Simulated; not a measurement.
## A barrier at the coupled-cluster level

Start structure (SiAsH$_{7}$, singlet), relaxed at PBE0-D4/def2-TZVP:

```xyz
9
angstrom
Si -1.4757 -0.9512 -0.7818
H -0.0614 -1.1351 -1.1994
H -2.3491 -1.7756 -1.6578
H -1.8517 0.4779 -0.9181
H -1.6401 -1.3858 0.6274
H 2.3870 0.0337 1.0887
As 1.2371 1.0279 1.0367
H 1.8156 1.7241 -0.1856
H 1.9383 1.9842 1.9900
```

The step: AsH₃ + SiH₄ → SiAsH₅ ([SiH3][AsH2]) + H₂; bonds formed: Si1–As7, H2–H6; bonds broken: Si1–H2, H6–As7. Basis: def2-TZVPP and def2-QZVPP; cores frozen in the correlated methods. Filled d shells of the heavier atoms are correlated. The def2 sets are not built for correlating such inner shells, so the correlated values are less sure here. Extrapolation: Hartree–Fock as exp(−7.88 √X), correlation as X^−2.97. Energies below are by CCSD(T) at an estimated basis limit (MP2 extrapolated from triple and quadruple zeta, plus CCSD(T) − MP2 in triple zeta).

**Question.** What are the electronic barrier and the energy of the step, from the start structure to the end structure? (Judge from chemistry; the value comes from the calculation.)

**Answer.** By the calculation: Barrier 61.64 kcal/mol; step energy -1.72 kcal/mol (downhill); reverse barrier, their difference, 63.36 kcal/mol. Barrier and step energy count from the start structure, the reverse barrier from the end structure.

The saddle point: One imaginary mode of 1407i cm⁻¹.
```json
{"pair": "Si1–As7", "start (Å)": "3.82", "saddle (Å)": "2.66", "end (Å)": "2.37"}
{"pair": "H2–H6", "start (Å)": "3.55", "saddle (Å)": "1.05", "end (Å)": "0.75"}
{"pair": "Si1–H2", "start (Å)": "1.49", "saddle (Å)": "1.78", "end (Å)": "3.65"}
{"pair": "H6–As7", "start (Å)": "1.52", "saddle (Å)": "1.73", "end (Å)": "3.39"}
```

Zero-point energy (harmonic, PBE0-D4): ZPE is 33.89 kcal/mol at the start and 32.74 kcal/mol at the saddle, so the barrier goes from 61.64 to 60.48 kcal/mol.

The T1 diagnostic stays at or below 0.012.

Labels in which every atom is bracketed show which atoms are joined, not bond orders.

For scale, one of the runs: CCSD(T)/def2-TZVPP, 188 basis functions (an equivalent command: `dft run in.yaml --threads 2`). Time: 31 s of wall clock on 2 CPU threads; the host was shared. Peak host memory: 2 GiB.
